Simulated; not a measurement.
The numbers below are computed, except where a source is named.
Hs IX, 100 electrons, occupied as [Rn] 5f14.

Code: a radial shooting solver on a logarithmic mesh with Libxc functionals. Model: non-relativistic Kohn-Sham, LB94 model potential, spin-polarised, spherical densities, point nucleus; relativity is left out, which matters for an element this heavy.

Energy parts (hartree):
kinetic: 37596.9171
electron-nucleus: -88724.0624
Hartree: 14145.2122
(The LB94 potential has no energy functional, so no total or exchange-correlation energy is given.)

Orbitals (lengths in bohr, moments of r in powers of bohr; <r^-3> diverges for s and p1/2; r(max) is where P^2 peaks):
1s: occ. 2; eigenvalue (hartree) -5164.704; r(max) 0.009291; <r^4> 1.711e-07; <1/r> 107.5
2s: occ. 2; eigenvalue (hartree) -929.6367; r(max) 0.05003; <r^4> 0.00002606; <1/r> 25.66
2p: occ. 6; eigenvalue (hartree) -904.7159; r(max) 0.03863; <r^4> 0.00001599; <r^-3> 46580; <1/r> 25.74
3s: occ. 2; eigenvalue (hartree) -250.5567; r(max) 0.1339; <r^4> 0.0007963; <1/r> 10.25
3p: occ. 6; eigenvalue (hartree) -237.8216; r(max) 0.1250; <r^4> 0.0006791; <r^-3> 10910; <1/r> 10.23
3d: occ. 10; eigenvalue (hartree) -213.9194; r(max) 0.09671; <r^4> 0.0004188; <r^-3> 2022; <1/r> 10.21
4s: occ. 2; eigenvalue (hartree) -72.26884; r(max) 0.2863; <r^4> 0.01369; <1/r> 4.787
4p: occ. 6; eigenvalue (hartree) -66.02600; r(max) 0.2818; <r^4> 0.01360; <r^-3> 3033; <1/r> 4.724
4d: occ. 10; eigenvalue (hartree) -54.27791; r(max) 0.2677; <r^4> 0.01299; <r^-3> 528.5; <1/r> 4.601
4f: occ. 14; eigenvalue (hartree) -37.74476; r(max) 0.2200; <r^4> 0.01073; <r^-3> 148.4; <1/r> 4.421
5s: occ. 2; eigenvalue (hartree) -19.99053; r(max) 0.5643; <r^4> 0.2044; <1/r> 2.335
5p: occ. 6; eigenvalue (hartree) -17.32534; r(max) 0.5744; <r^4> 0.2325; <r^-3> 827.2; <1/r> 2.252
5d: occ. 10; eigenvalue (hartree) -12.50727; r(max) 0.5966; <r^4> 0.3165; <r^-3> 127.3; <1/r> 2.072
5f: occ. 14; eigenvalue (hartree) -6.45395; r(max) 0.6491; <r^4> 0.7084; <r^-3> 25.63; <1/r> 1.716
6s: occ. 2; eigenvalue (hartree) -6.40007; r(max) 1.145; <r^4> 3.706; <1/r> 1.072
6p: occ. 6; eigenvalue (hartree) -5.50970; r(max) 1.217; <r^4> 4.956; <r^-3> 171.6; <1/r> 0.9928

The highest occupied level is 6p at -149.93 eV. Summed over all electrons, <r^2> = 34.85 bohr^2, which gives a Langevin (diamagnetic) susceptibility term of -27.6 x 10^-6 cm^3/mol. The density falls to 0.001 e/bohr^3 at r = 2.69 bohr. For comparison, the ionisation energy in NIST's Atomic Spectra Database is 160 eV (theoretical). In exact Kohn-Sham theory the highest level is minus the ionisation energy, but local and semilocal functionals leave it too shallow, through self-interaction and a potential that decays too fast; potentials with the right tail come closer.

Run time: the run behind this took 0.2 s (wall time) on one thread (processor not recorded).
